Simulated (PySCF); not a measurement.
Stepwise substitution at one centre (Ge OCH3-SH). Isolated molecules, 0 K electronic values unless said otherwise. One relaxed conformer stands for each flexible species; it need not be the lowest. Strings in code marks are SMILES.

The S1–T1 gap (TDA) from two functionals at the same geometries (PBE0-D4/def2-SVP), both in PySCF: PBE-D3(BJ)/def2-TZVP and PBE0-D4/def2-TZVP. Excitations are Tamm–Dancoff values on a coarser integration grid. The basis has no diffuse functions, so Rydberg states are missing or too high.

```tsv
species	PBE-D3(BJ)/def2-TZVP (eV)
0 of 4 OCH3 replaced by SH (`C[O][Ge]([O]C)([O]C)[O]C`)	0.31
1 of 4 OCH3 replaced by SH (`C[O][Ge]([SH])([O]C)[O]C`)	0.39
2 of 4 OCH3 replaced by SH (`C[O][Ge]([SH])([SH])[O]C`)	0.35
3 of 4 OCH3 replaced by SH (`C[O][Ge]([SH])([SH])[SH]`)	0.35
4 of 4 OCH3 replaced by SH (`[SH][Ge]([SH])([SH])[SH]`)	0.33
```

Problem. What does PBE0-D4/def2-TZVP give for each?

Solution. 
- 0 of 4 OCH3 replaced by SH (`C[O][Ge]([O]C)([O]C)[O]C`): 0.45
- 1 of 4 OCH3 replaced by SH (`C[O][Ge]([SH])([O]C)[O]C`): 0.52
- 2 of 4 OCH3 replaced by SH (`C[O][Ge]([SH])([SH])[O]C`): 0.50
- 3 of 4 OCH3 replaced by SH (`C[O][Ge]([SH])([SH])[SH]`): 0.49
- 4 of 4 OCH3 replaced by SH (`[SH][Ge]([SH])([SH])[SH]`): 0.46
Over these rows, drawn at random from the members with no instability flagged (it was tested for open shells, ions and some series alone), PBE minus PBE0-D4: mean -0.14 eV, from -0.15 eV to -0.12 eV.
